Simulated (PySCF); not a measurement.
**Deuteron quadrupole couplings in `C#CC[SiH3]`**

Species: C3H6Si.
SMILES with atom numbers: `[CH:1]#[C:2][CH2:3][SiH3:4]` (hydrogens: H5 on C1; H6, H7 on C3; H8, H9, H10 on Si4)

Geometry (GFN2-xTB, Å), atoms numbered from 1 in this order:
```xyz
10
C3H6Si angstrom
C      2.3630   -0.2840   -0.0195
C      1.2804    0.2192    0.0723
C     -0.0329    0.8031    0.1777
Si    -1.4068   -0.4889   -0.1401
H      3.3181   -0.7099   -0.0968
H     -0.1484    1.2351    1.1749
H     -0.1139    1.6209   -0.5427
H     -2.6946    0.1987   -0.0109
H     -1.2542   -1.0314   -1.4900
H     -1.3018   -1.5581    0.8527
```

Level: PBE0/pcSseg-1 (PySCF, non-relativistic); Q(2H) = 0.00286 b; rigid geometry, the same for H and D, with no vibrational averaging.

Task: Rank these positions by the coupling χzz of a deuteron there, largest first.
A. H9 (Si–H hydrogen)
B. H5 (alkyne hydrogen)
C. H7 (methylene hydrogen)

Result: B (268 kHz), C (206 kHz), A (109 kHz).

Task: What are Vzz, η and χzz (234.96 MHz × Q × Vzz) at all hydrogens?

Result: 
```
atom  bonded to  bond length (Å)  Vzz (au)     η  χzz (kHz)
  H5         C1            1.049    0.3990  0.01        268
  H6         C3            1.093    0.3066  0.03        206
  H7         C3            1.093    0.3066  0.03        206
  H8        Si4            1.466    0.1605  0.01        108
  H9        Si4            1.463    0.1624  0.02        109
 H10        Si4            1.463    0.1624  0.02        109
```

Task: Average by the element that carries the hydrogen.

Result: on C: 227 kHz over 3 positions, mean bond length 1.078 Å; on Si: 109 kHz over 3 positions, mean bond length 1.464 Å.

Task: A static deuteron (I = 1) shows a doublet split by (3/2)χ, (3/4)χ(1 + η) and (3/4)χ(1 − η) with the field along z, y and x of the gradient. What are these for H5?

Result: With |χ| = 268.1 kHz and η = 0.006: 402, 202 and 200 kHz, to first order and without motion.

Isolated species at its GFN2-xTB geometry, gas phase. GFN2-xTB bond lengths can be off by several hundredths of an ångström, more for odd bonds, and the gradients follow them. With a basis this small, the couplings can be 20 % off.

The PBE0/pcSseg-1 NMR shielding run behind this (10 atoms in its input) took 24 s of wall time on one thread (processor not recorded).
